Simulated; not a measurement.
All-electron atom: Kr2+ in [Ar] 3d10 4s2 4p4. Calculated with a radial shooting solver on a logarithmic mesh with Libxc functionals: scalar-relativistic Kohn-Sham, LDA (Slater exchange, Perdew-Wang correlation), spin-unpolarised, spherical densities, finite nucleus; Fermi nuclear charge, rms radius 4.1884 fm.

Unscreened Slater integrals over Kohn-Sham orbitals (hartree).

integral      value
F0(4p,4p)   0.51962
F2(4p,4p)   0.27309
F0(4p,4s)   0.55533
G1(4p,4s)   0.37154
F0(4p,3d)   0.67536
F2(4p,3d)   0.14483
G1(4p,3d)  0.048599
G3(4p,3d)  0.045209
F0(4p,3p)   0.67685
F2(4p,3p)   0.14049
G0(4p,3p)  0.035296
G2(4p,3p)  0.041139
F0(4s,4s)   0.60085
F0(4s,3d)   0.76591
G2(4s,3d)  0.066271
F0(4s,3p)   0.76804
G1(4s,3p)  0.054773
F0(3d,3d)    1.6514
F2(3d,3d)   0.79336
F4(3d,3d)   0.49965
F0(3d,3p)    1.6509
F2(3d,3p)   0.79284
G1(3d,3p)   0.95361
G3(3d,3p)   0.59331
F0(3p,3p)    1.6678
F2(3p,3p)   0.83607

Derived for the open shells (J is the average intra-shell exchange parameter used in DFT+U). 4p: J = F2/5 = 0.05462 hartree; in LS coupling 1D lies 6 F2/25 = 0.06554 hartree above 3P.

Time and hardware: the calculation behind this took 0.11 s on one thread of Arm Neoverse N1. The host was shared with other jobs, which can slow a run.
